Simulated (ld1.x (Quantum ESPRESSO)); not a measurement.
Pseudopotential generation for K: ultrasoft, PBE, scalar-relativistic.

| Quantity | Value |
| --- | --- |
| Element | K |
| Generator | ld1.x (Quantum ESPRESSO) 7.5 |
| Type | ultrasoft |
| Functional | PBE |
| Relativity | scalar-relativistic |
| Frozen core | [Ar] |
| Valence charge | 1 |
| Reference configuration | 4s1 4p0 |
| Partial waves | 4s (bound): rcut 2.55, rcutus 3.20 bohr; 4s channel at 1.85 Ry: rcut 2.55, rcutus 3.20 bohr; 4p (bound, empty): rcut 2.95, rcutus 3.50 bohr; 4p channel at 3.15 Ry: rcut 2.95, rcutus 3.50 bohr; 3d channel at 0.2 Ry: rcut 2.70, rcutus 2.85 bohr |
| Local potential | all-electron potential smoothed inside 2.15 bohr (lloc = -1) |
| Core correction | Bessel-smoothed model core inside 2.25 bohr |
| Augmentation charge | built from norm-conserving waves at rcut, not smoothed further |

Does the generator finish with these settings?

No. ld1.x (Quantum ESPRESSO) 7.5 stopped with "run_pseudo: Errors in PS-KS equation": the pseudo-atom solver did not find the valence states with the expected number of nodes, which is the usual sign of a ghost state. Before that it printed "Warning: n=1, l=0 expected 0 nodes, found 1".

Timing: the run behind this lasted 0.59 s of wall time on one thread (processor not recorded).
